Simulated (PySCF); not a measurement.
Gas-phase equilibrium of 1 mol NH₃, 0.75 mol H₂ at 1000 K and 0.00133 bar, among 8 species (NH, N₂, H, H₂, N₂H₂, N, NH₃, NH₂). Only gases are allowed; each row takes one source of thermochemistry for all species, and Cantera finds the minimum.

Energies from PySCF (xtb for GFN2), thermal terms from the rigid-rotor harmonic-oscillator model, ideal gas at 1 bar. Table values come from the NASA 1993 polynomials. † marks an energy on the PBE0/def2-TZVP geometry and frequencies; other levels use their own. MP2 freezes the core. 6-31G* has spherical d functions here. Open shells (unrestricted) among the columns below: H (multiplicity 2); the rest are closed-shell singlets. GFN2 has no spin-polarisation term. B3LYP is the form with VWN-RPA correlation. MP2 isn't extrapolated to the basis-set limit. The harmonic model lacks anharmonicity and excited electronic states, which grow with temperature; levels with a mode under 35 cm⁻¹ are left out.

Molecules larger than those listed are left out. Table species left out: N2H4.

With table thermochemistry: H₂ 0.82, N₂ 0.18, NH₃ 2.4e-7, H 5.6e-8.

### Question
How far does the composition move with the other sources (B3LYP/6-31G*, B3LYP/def2-TZVP†, GFN2-xTB, HF/6-31G*, MP2/def2-TZVPP†, r2SCAN/def2-TZVP†)?

### Answer
```csv
thermochemistry,x H₂,x N₂,x NH₃,x H
table,0.82,0.18,2.4e-7,5.6e-8
B3LYP/6-31G*,0.82,0.18,1.8e-8,5.6e-8
B3LYP/def2-TZVP†,0.82,0.18,1.4e-7,5.2e-8
GFN2-xTB,0.80,0.17,0.027,1.5e-9
HF/6-31G*,0.82,0.18,7.7e-9,7.0e-5
MP2/def2-TZVPP†,0.82,0.18,1.2e-7,2.7e-7
r2SCAN/def2-TZVP†,0.82,0.18,4.2e-7,9.9e-8
```
The most sensitive of these is NH₃: it spans a factor of 10^6.5 over these rows; at this temperature one factor of ten is RT ln 10 = 19 kJ/mol.
